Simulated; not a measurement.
Reactions of AlH₆NOSi (`O[SiH2][NH][AlH2]`).

Isolated molecules relaxed with PBE0-D4/def2-TZVP; ΔE leaves out vibrations. CCSD(T)/CBS is the MP2 limit (def2-TZVPP, def2-QZVPP) plus CCSD(T) − MP2 in def2-TZVPP, frozen cores. This one scheme is used for every species, atoms too. No spin–orbit coupling; open shells (•) take unrestricted orbitals. Spin–orbit coupling would lower the free atoms: a little for Al, O, Si. Each species was taken in one conformer, which may not be the lowest.

(1) Order these by ΔE at CCSD(T)/CBS, lowest first. (Best estimate.)
A. `O[SiH2][NH][AlH2]` + `O[SiH2][SiH3]` → `O[SiH2]O[SiH2][SiH3]` + `[NH2][AlH2]`
B. `O[SiH2][NH][AlH2]` + `N[SiH2][SiH3]` → `O[SiH2]N[SiH2][SiH3]` + `[NH2][AlH2]`
C. `O[SiH2][NH][AlH2]` → Al• + 6 H• + N• + O• + Si•
D. `O[SiH2][NH][AlH2]` + H–F → `F[SiH2][NH][AlH2]` + H₂O
E. `O[SiH2][NH][AlH2]` + SiH₄ → `[AlH2][NH][SiH2][SiH3]` + H₂O
F. `O[SiH2][NH][AlH2]` + `OC=S` → `O[SiH2]OC=S` + `[NH2][AlH2]`
G. `O[SiH2][NH][AlH2]` → `[NH2][AlH2]` + `O[SiH]`

Largest T1 diagnostic: 0.018, for Al•.

Results:

(1) A (-0.62 eV), D (-0.51 eV), F (-0.32 eV), B (-0.08 eV), E (+1.12 eV), G (+2.66 eV), C (+34.31 eV).

Wall-clock times of runs on species here: PBE0-D4/def2-TZVP vibrational analysis (10 runs), 0.8 s to 2.3 min each. They ran on 2 to 4 threads of various AMD EPYC, Arm Neoverse and Intel Xeon processors (where recorded). Some shared hosts; development build.
